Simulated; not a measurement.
# What each rung costs, and what it gives

Saddle point of CH10AsNSi, singlet (CH₇NSi ([CH3][SiH2][NH2]) + AsH₃ → CH₇AsSi ([CH3][SiH2][AsH2]) + NH₃; bonds formed: Si1–As7, N2–H6; bonds broken: Si1–N2, H6–As7), PBE0-D4/def2-TZVP structure:

| atom | x (Å) | y (Å) | z (Å) |
| --- | --- | --- | --- |
| Si1 | -0.3142 | -0.8534 | 0.6023 |
| N2 | 1.1141 | 0.3008 | 0.9799 |
| H3 | -0.5051 | -1.2977 | 2.0256 |
| H4 | 0.1703 | -2.0452 | -0.1164 |
| C5 | -1.8837 | 0.0087 | 0.1062 |
| H6 | 1.3081 | 0.5874 | -0.0480 |
| As7 | 0.7081 | 0.2251 | -2.1609 |
| H8 | 0.8625 | 1.0950 | 1.5662 |
| H9 | 1.9159 | -0.1713 | 1.3945 |
| H10 | -2.0815 | -0.1360 | -0.9554 |
| H11 | -2.7216 | -0.3647 | 0.7008 |
| H12 | -1.7991 | 1.0846 | 0.2769 |
| H13 | 1.0385 | 1.7198 | -2.1543 |
| H14 | 2.1879 | -0.1528 | -2.2174 |

Barriers are electronic and count from the start structure reached by relaxing down the imaginary mode.

Program: an electronic-structure code. Basis: as named in each row. Cores are frozen in the correlated methods. Filled d shells of the heavier atoms are correlated. The def2 sets are not built for correlating such inner shells, so the correlated values are less sure here. B3LYP uses VWN-RPA correlation. Extrapolation: Hartree–Fock as exp(−7.88 √X), correlation as X^−2.97.

Times are rough, for one single point on 8 threads of a shared host (Arm Neoverse V2).

The estimate by CCSD(T) at an estimated basis limit (MP2 extrapolated from triple and quadruple zeta, plus CCSD(T) − MP2 in triple zeta) is 1.464 eV.

```tsv
method	basis	time (s)	barrier (eV)	method less estimate
HF	STO-3G	under 1	3.184	1.720
PBE-D4	STO-3G	under 1	2.015	0.551
SPW92	def2-SVP	under 1	0.898	-0.566
B3LYP-D4	6-31G	under 1	1.021	-0.443
PBE-D4	def2-SVP	under 1	1.160	-0.304
PBE0-D4	def2-SVP	under 1	1.281	-0.183
SPW92	def2-TZVPP	1	0.951	-0.513
PBE-D4	def2-TZVPP	2	1.185	-0.279
BLYP-D4	def2-TZVPP	2	1.370	-0.094
BHLYP-D4	def2-TZVPP	2	1.591	0.127
B3LYP-D4	def2-TZVPP	2	1.460	-0.004
PBE0-D4	def2-TZVPP	2	1.302	-0.162
CAM-B3LYP-D4	def2-TZVPP	2	1.568	0.104
r2SCAN-D4	def2-TZVPP	3	1.357	-0.107
wB97M-V	def2-SVP	3	1.425	-0.039
r2SCAN0-D4	def2-TZVPP	3	1.404	-0.060
RPA on PBE	def2-TZVPP	4	1.643	0.179
B2PLYP	def2-TZVPP	4	1.543	0.079
PBE-QIDH	def2-TZVPP	4	1.426	-0.038
wB97X-V	def2-TZVPP	6	1.565	0.101
CCSD(T)	def2-SVP	6	1.640	0.176
B97M-V	def2-TZVPP	6	1.583	0.119
wB97M-V	def2-TZVPP	6	1.471	0.007
MP2	def2-QZVPP	20	1.431	-0.033
CCSD(T)	def2-TZVPP	210	1.556	0.092
```

All methods are single points on the PBE0-D4 structures.

T1 diagnostic: at most 0.012.

Labels in which every atom is bracketed show which atoms are joined, not bond orders.
